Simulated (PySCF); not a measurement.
## Basis and Hamiltonian dependence of the ionisation energy of Po⁺

Po⁺ [Xe] 4f14 5d10 6s2 6p3 (4S) → Po²⁺ [Xe] 4f14 5d10 6s2 6p2 (3P). All values are computed (PySCF 2.14, energy differences of UHF-based or UKS calculations, no spin-orbit coupling). Values in eV.

| basis | Hamiltonian | functions | UHF | LDA | PBE0 | MP2 (valence) | CCSD(T) (valence) | CCSD(T) (valence and next inner shell) |
| --- | --- | --- | --- | --- | --- | --- | --- | --- |
| cc-pVDZ-PP with ECP60MDF | ECP | 23 | 17.481 | n/a | n/a | 17.728 | 17.722 | n/a |
| aug-cc-pVDZ-PP with ECP60MDF | ECP | 32 | 17.470 | 18.049 | 17.941 | 17.719 | 17.718 | n/a |
| aug-cc-pwCVDZ-PP with ECP60MDF | ECP | 48 | 17.463 | 18.035 | 17.927 | 17.734 | n/a | 17.791 |
| aug-cc-pVTZ-PP with ECP60MDF | ECP | 55 | 17.474 | 18.046 | 17.941 | 17.828 | 17.855 | n/a |
| def2-TZVPPD with the def2 core potential (60 electrons) | ECP | 59 | 17.475 | 18.045 | 17.940 | 17.827 | 17.854 | 17.944 |
| aug-cc-pVTZ-DK3 | spin-free X2C | 84 | 17.498 | 18.066 | 17.957 | 17.851 | 17.878 | n/a |
| def2-QZVPPD with the def2 core potential (60 electrons) | ECP | 91 | 17.464 | 18.034 | 17.930 | 17.857 | 17.884 | n/a |
| aug-cc-pVQZ-PP with ECP60MDF | ECP | 92 | 17.468 | 18.038 | 17.933 | 17.861 | 17.888 | n/a |
| ANO-RCC-VTZP | spin-free X2C | 93 | 17.506 | 18.084 | 17.975 | 17.879 | 17.909 | 18.051 |
| aug-cc-pVQZ-PP with one added diffuse shell each of s, p, d, f, g type with ECP60MDF | ECP | 117 | 17.467 | 18.038 | 17.933 | 17.861 | n/a | n/a |
| aug-cc-pVQZ-DK3 | spin-free X2C | 118 | 17.486 | n/a | n/a | 17.876 | 17.903 | n/a |
| aug-cc-pwCVTZ-DK3 | spin-free X2C | 125 | 17.476 | 18.056 | 17.942 | 17.842 | 17.871 | n/a |
| aug-cc-pwCVTZ-DK3 with one added diffuse shell each of s, d, f type | spin-free X2C | 138 | 17.476 | 18.056 | 17.942 | 17.842 | n/a | n/a |
| x2c-QZVPPall | spin-free X2C | 142 | 17.486 | 18.060 | 17.949 | 17.872 | n/a | n/a |

Extrapolation of CCSD(T) (valence) from aug-cc-pVTZ-PP with ECP60MDF and aug-cc-pVQZ-PP with ECP60MDF: the correlation parts are 0.381 and 0.421 eV; with the X⁻³ form and unrounded values, (4³ × 0.421 − 3³ × 0.381)/(4³ − 3³) = 0.449 eV, and adding the Hartree-Fock value 17.468 eV of the larger basis gives 17.917 eV.

Extrapolation of CCSD(T) (valence) from aug-cc-pVTZ-DK3 and aug-cc-pVQZ-DK3: the correlation parts are 0.380 and 0.417 eV; with the X⁻³ form and unrounded values, (4³ × 0.417 − 3³ × 0.380)/(4³ − 3³) = 0.444 eV, and adding the Hartree-Fock value 17.486 eV of the larger basis gives 17.930 eV.

Frozen in the all-electron rows: valence: [Xe] 4f14 5d10; valence and next inner shell: [Kr] 4d10 4f14; with a core potential, the same shells as far as they lie outside it.

Spin-orbit coupling is strong in these open shells (close to jj coupling), so the scalar numbers refer to model states.

Between the lowest levels the reference is 19.3 ± 1.7 eV (semi-empirical (NIST evaluation); NIST Atomic Spectra Database, ionization energies); it includes spin-orbit coupling, which these numbers lack.
